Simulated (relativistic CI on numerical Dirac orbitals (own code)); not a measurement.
**Electric-dipole transitions in Ra⁸⁰⁺**

Computed by Dirac-Coulomb-Breit CI, separate exchange-only KLI orbitals for each configuration, a model potential for QED, unscaled Slater integrals (own radial code, finite nucleus).

Configurations in the expansion (outside the closed core 1s2): 2s²2p⁴, 2s2p⁵, 2p⁶, 2s²2p³3s, 2p⁵3s, 2s²2p³3p, 2p⁵3p, 2s²2p³3d, 2p⁵3d, 2s2p⁴3s, 2s2p⁴3p, 2s2p⁴3d, 2s²2p³4s, 2s²2p³4p, 2s²2p³4d, 2s²2p³4f, 2s²2p²3s², 2s²2p²3s3p, 2s²2p³5s, 2s²2p²3s3d, 2s²2p³5p, 2s²2p²3p², 2s²2p³5d, 2s2p⁴4s, 2s²2p³5f, 2s²2p³5g, 2s2p⁴4p, 2s²2p²3p3d, 2s2p⁴4d, 2s2p⁴4f, 2s2p³3s², 2s²2p²3d², 2s2p³3s3p, 2s2p³3s3d, 2s2p³3p², 2s2p³3p3d. Levels of other configurations are missing.

```
λ vac (nm)               Lower                Upper   A (s⁻¹)  E lower (10³ cm⁻¹)  E upper (10³ cm⁻¹)
   0.06861      2s²2p⁴ ³P2 [1]  2s²2p³4d ³D°3 [129]  1.71e+15                   0              145757
   0.07430      2s²2p⁴ ¹D2 [4]  2s²2p³3d ³F°3 [172]  2.97e+15               25758              160346
   0.07447      2s²2p⁴ ³P2 [1]   2s²2p³3d ³P°1 [68]  3.78e+15                   0              134278
   0.07450      2s²2p⁴ ³P2 [1]   2s²2p³3d ³D°2 [67]  3.64e+15                   0              134220
   0.07451      2s²2p⁴ ¹S0 [2]   2s²2p³3d ³D°1 [70]  3.85e+15                 644              134849
   0.07452      2s²2p⁴ ³P2 [1]   2s²2p³3d ³F°3 [66]  3.33e+15                   0              134187
   0.07459      2s2p⁵ ³P°2 [5]    2s2p⁴3d ³D2 [228]  3.53e+15               29985              164057
   0.07461      2s2p⁵ ³P°2 [5]    2s2p⁴3d ³F3 [227]  2.58e+15               29985              164022
   0.07461      2s2p⁵ ³P°2 [5]    2s2p⁴3d ³P1 [226]  3.75e+15               29985              164011
   0.07461      2s2p⁵ ¹P°1 [6]    2s2p⁴3d ³P1 [234]  3.92e+15               30871              164893
   0.07465      2s2p⁵ ¹P°1 [6]    2s2p⁴3d ³F2 [232]  3.67e+15               30871              164835
   0.07748      2s²2p⁴ ³P2 [1]    2s2p⁴3p ³D°3 [44]  1.09e+15                   0              129073
   0.09024      2s²2p⁴ ³P1 [3]   2s²2p³3d ³P°2 [82]  1.92e+15               25613              136428
   0.09033      2s²2p⁴ ¹D2 [4]   2s²2p³3d ³F°3 [84]  2.21e+15               25758              136462
   0.09036      2s²2p⁴ ³P0 [7]  2s²2p³3d ³D°1 [197]  5.68e+15               51719              162382
   0.09042      2s2p⁵ ³P°2 [5]    2s2p⁴3d ³D3 [111]  2.74e+15               29985              140581
   0.09050      2s2p⁵ ³P°1 [9]    2s2p⁴3d ³D2 [252]  4.73e+15               56091              166594
   0.09055      2s²2p⁴ ³P1 [3]   2s²2p³3d ³S°1 [78]  2.80e+15               25613              136051
   0.09062      2s²2p⁴ ¹D2 [4]   2s²2p³3d ¹D°2 [80]  3.93e+15               25758              136111
   0.09063      2s²2p⁴ ³P1 [3]   2s²2p³3d ³D°2 [77]  3.66e+15               25613              135946
   0.09064      2s²2p⁴ ¹D2 [4]   2s²2p³3d ¹F°3 [79]  3.49e+15               25758              136087
   0.09066      2s²2p⁴ ³P2 [1]   2s²2p³3d ³D°3 [25]  4.81e+15                   0              110305
   0.09078      2s²2p⁴ ³P2 [1]   2s²2p³3d ³D°2 [24]  2.13e+15                   0              110156
   0.09092      2s2p⁵ ¹P°1 [6]    2s2p⁴3d ¹D2 [114]  4.94e+15               30871              140854
   0.09102      2s2p⁵ ³P°1 [9]    2s2p⁴3d ¹P1 [243]  3.90e+15               56091              165962
   0.09102      2s2p⁵ ³P°0 [8]    2s2p⁴3d ³D1 [239]  3.54e+15               55748              165616
   0.09104      2s2p⁵ ¹P°1 [6]    2s2p⁴3d ¹P1 [113]  3.28e+15               30871              140713
   0.09105      2s2p⁵ ³P°2 [5]    2s2p⁴3d ³P2 [108]  3.91e+15               29985              139810
   0.09107      2s²2p⁴ ¹S0 [2]   2s²2p³3d ³D°1 [26]  2.97e+15                 644              110447
   0.09111        2p⁶ ¹S0 [10]     2p⁵3d ¹P°1 [296]  6.18e+15               61239              170993
   0.09115      2s2p⁵ ³P°2 [5]    2s2p⁴3d ³D3 [106]  2.78e+15               29985              139691
   0.25933   2s²2p³3p ³D3 [15]  2s²2p³4d ³F°4 [127]  3.01e+14              107100              145661
   0.26577  2s²2p³3d ³G°4 [65]   2s²2p³4f ³H5 [317]  5.85e+14              134029              171656
   0.26581  2s²2p³3d ³D°2 [19]   2s²2p³4f ³F3 [131]  4.85e+14              108297              145918
   0.26622  2s²2p³3d ³F°3 [20]   2s²2p³4f ³G4 [132]  5.84e+14              108373              145936
   0.27558  2s²2p³3d ⁵D°4 [71]   2s²2p³4f ⁵F5 [323]  5.92e+14              135529              171817
   0.27566  2s²2p³3d ³F°4 [73]   2s²2p³4f ³G5 [332]  5.11e+14              135723              171999
   0.27572   2s2p⁴3d ⁵F5 [103]   2s2p⁴4f ⁵G°6 [375]  5.99e+14              139289              175557
   0.27579  2s²2p³3d ³G°5 [74]   2s²2p³4f ³H6 [331]  6.01e+14              135734              171993
   0.27597  2s²2p³3d ³F°4 [23]   2s²2p³4f ³G5 [136]  6.06e+14              110035              146271
   0.27686  2s²2p³3d ³D°2 [24]   2s²2p³4f ³F3 [137]  5.01e+14              110156              146275
   0.27809  2s²2p³3d ³D°3 [25]   2s²2p³4f ³F4 [135]  5.43e+14              110305              146265
   0.27881  2s²2p³3d ³D°1 [26]   2s²2p³4f ¹D2 [138]  4.87e+14              110447              146313
   0.60230  2s²2p³4f ³G4 [132]  2s²2p³5g ³H°5 [203]  1.79e+14              145936              162539
   0.61084  2s²2p³4f ³G5 [136]  2s²2p³5g ³H°6 [209]  1.83e+14              146271              162642
```

Terms are leading LS components. Brackets give the number of a level in order of energy, since labels repeat. The list gives strong lines, with weight on those to low levels, without lines whose two gauges differ by over a factor of 2.5, among the lowest 400 of 1883 levels, so that lines to higher ones, which can be the strongest, are missing. Levels whose partners in the same complex of configurations lie outside the list can be far off, and so can their lines. Rates are taken at the computed energies, electric ones in the length gauge.

At this charge energies of transitions that change n are usually good to better than 1 %, and those within a shell (Δn = 0) to a few per cent.

LS names give the leading component of a level, which can be under half, so a name can repeat, a term be missing and a line seem to break the LS rules.

Time and hardware: the calculation behind this took 4.4 s (wall time) on one thread (processor not recorded).
